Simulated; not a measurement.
Starting geometry of a relaxation: Tetraantimony, multiplicity 5.

```xyz
4

Sb     1.6134    -0.2053    -0.4731
Sb    -0.9434    -1.2354    -0.6976
Sb    -0.1129    -0.0773     1.7193
Sb    -0.5571     1.5180    -0.5486
```
Charge 0, spin multiplicity 5.

Method: r2SCAN/def2-TZVP with def2 ECPs, unrestricted.

After 11 energy evaluations the energy has fallen by 73.7 kcal/mol and it rearranges, SMILES [Sb][Sb]1[Sb][Sb]1. Against the intended bonding: No longer counted as bonds: Sb2–Sb3 (2.81 → 4.35 Å), Sb3–Sb4 (2.81 → 4.35 Å). The end point (Cs): minimum.

Final geometry:
Distances (Å): Sb1–Sb2 2.796, Sb1–Sb3 2.798, Sb1–Sb4 2.796, Sb2–Sb4 2.862; angles (°): Sb2–Sb1–Sb3 102.1, Sb2–Sb1–Sb4 61.6, Sb3–Sb1–Sb4 102.1, Sb1–Sb2–Sb4 59.2, Sb1–Sb4–Sb2 59.2.

At this level the state lies 64.2 kcal/mol above the end found at multiplicity 1. At the end point <S²> = 6.04. Spin–orbit coupling is left out, which matters for heavy atoms. Bonds are judged by distance (1.2 times the sum of covalent radii, 1.32 for bridging hydrogen, 1.5 where pieces are held stiffly; atoms across a flat four-ring of two O, N, S or halogen bridges, and doubly bridged s-block atoms, are not joined).
